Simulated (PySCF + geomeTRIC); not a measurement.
All values below come from PySCF + geomeTRIC with TPSSh-D3(BJ)/def2-TZVP. fastk is a local helper that only speeds up exchange builds. No frequencies were computed at this level; a stability line speaks of the orbitals, not of the geometry.

```python
import json, numpy as np
from pyscf import gto, dft
from fastk import lowrank_exchange
atoms = """
O      1.888561     0.678461    -0.428742
C      1.103949    -0.131288    -0.006443
Si    -0.801250     0.094135    -0.012441
H      1.493695    -1.083377     0.421223
H     -1.227817    -0.016484     1.382396
H     -1.125400     1.390364    -0.591750
H     -1.339554    -1.017627    -0.796034
"""
def scf(charge, spin, dm0=None):
    mol = gto.M(atom=atoms, basis='def2-tzvp', ecp={}, charge=charge, spin=spin, verbose=3, max_memory=3780)
    mf = dft.KS(mol, xc='tpssh').density_fit(auxbasis="def2-universal-jkfit")
    mf.disp = 'd3bj'
    mf.grids.level = 3
    mf.conv_tol = 1e-8
    mf.max_cycle = 60
    mf.kernel(dm0)
    if not mf.converged:
        mf = mf.newton().run(mf.mo_coeff, mf.mo_occ).undo_soscf()
    return mf
mf = scf(0, 0)
from pyscf.geomopt.geometric_solver import kernel as optimize
path = []
done, mol = optimize(mf, maxsteps=80, assert_convergence=False, callback=lambda env: path.append((env["energy"], bool(env["g_scanner"].converged))))
res = dict(converged=bool(done and path[-1][1]), energy=path[-1][0], path=[e for e, c in path], xyz=mol.atom_coords(unit="Angstrom").tolist(), nao=mol.nao)
json.dump(res, open("result.json", "w"))
```

Output:

```
converged SCF energy = -405.275882814695
Geometry optimization cycle 1
converged SCF energy = -405.275882814206
cycle 1: E = -405.275882814  dE = -405.276  norm(grad) = 0.023117
Geometry optimization cycle 2
converged SCF energy = -405.27666688015
cycle 2: E = -405.27666688  dE = -0.000784066  norm(grad) = 0.00354896
Geometry optimization cycle 3
converged SCF energy = -405.276672704012
cycle 3: E = -405.276672704  dE = -5.82386e-06  norm(grad) = 0.00322037
Geometry optimization cycle 4
converged SCF energy = -405.276705180599
cycle 4: E = -405.276705181  dE = -3.24766e-05  norm(grad) = 0.000650666
Geometry optimization cycle 5
converged SCF energy = -405.27670902673
cycle 5: E = -405.276709027  dE = -3.84613e-06  norm(grad) = 0.000321369
Geometry optimization cycle 6
converged SCF energy = -405.276709767749
cycle 6: E = -405.276709768  dE = -7.41019e-07  norm(grad) = 0.000244936
Geometry optimization cycle 7
converged SCF energy = -405.276709783933
cycle 7: E = -405.276709784  dE = -1.6184e-08  norm(grad) = 0.000152688
Geometry optimization cycle 8
converged SCF energy = -405.276709483341
cycle 8: E = -405.276709483  dE = 3.00592e-07  norm(grad) = 0.000269729
<class 'geometric.internal.Distance'> : 6
<class 'geometric.internal.Angle'> : 8
<class 'geometric.internal.OutOfPlane'> : 1
<class 'geometric.internal.Dihedral'> : 6
<class 'geometric.internal.TranslationX'> : 1
<class 'geometric.internal.TranslationY'> : 1
<class 'geometric.internal.TranslationZ'> : 1
<class 'geometric.internal.RotationA'> : 1
<class 'geometric.internal.RotationB'> : 1
<class 'geometric.internal.RotationC'> : 1
Step    0 : Gradient = 8.737e-03/1.393e-02 (rms/max) Energy = -405.2758828142
Step    1 : Displace = 2.488e-02/3.523e-02 (rms/max) Trust = 1.000e-01 (=) Grad = 1.341e-03/2.110e-03 (rms/max) E (change) = -405.2766668802 (-7.841e-04) Quality = 0.998
Step    2 : Displace = 1.065e-02/1.979e-02 (rms/max) Trust = 1.414e-01 (+) Grad = 1.217e-03/2.226e-03 (rms/max) E (change) = -405.2766727040 (-5.824e-06) Quality = 0.112
Step    3 : Displace = 5.387e-03/1.123e-02 (rms/max) Trust = 5.326e-03 (-) Grad = 2.459e-04/4.476e-04 (rms/max) E (change) = -405.2767051806 (-3.248e-05) Quality = 1.018
Step    4 : Displace = 3.313e-03/5.388e-03 (rms/max) Trust = 7.532e-03 (+) Grad = 1.215e-04/2.336e-04 (rms/max) E (change) = -405.2767090267 (-3.846e-06) Quality = 1.111
Step    5 : Displace = 1.993e-03/3.327e-03 (rms/max) Trust = 1.065e-02 (+) Grad = 9.258e-05/1.359e-04 (rms/max) E (change) = -405.2767097677 (-7.410e-07) Quality = 0.798
Step    6 : Displace = 1.931e-03/3.328e-03 (rms/max) Trust = 1.506e-02 (+) Grad = 5.771e-05/8.445e-05 (rms/max) E (change) = -405.2767097839 (-1.618e-08) Quality = 0.019
Step    7 : Displace = 9.649e-04/1.631e-03 (rms/max) Trust = 9.656e-04 (-) Grad = 1.019e-04/1.863e-04 (rms/max) E (change) = -405.2767094833 (+3.006e-07) Quality = -0.363
Converged! =D
```

Cost: about 2.3 core-minutes (a rough figure).
